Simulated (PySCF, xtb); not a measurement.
Al(H)2(Cl)(OMe2) (C2H8AlClO), SMILES COC.[AlH2][Cl] (of its parts, which are bonded in the computed structure), neutral, multiplicity 1.

xtb with GFN2-xTB at its own geometry gives an orbital gap of 6.77 eV and a dipole moment of 6.11 D.

The structure is a stationary point at ωB97X-D3(BJ)/def2-SVP. The structure was generated by enumeration; whether it is a known compound was not checked.

### Question
What does HF/def2-TZVP (PySCF) give? (The exact figures need the calculation; the answer reports its results.)

### Answer
gap 13.62 eV (levels -10.68 and 2.94 eV), dipole 6.27 D.
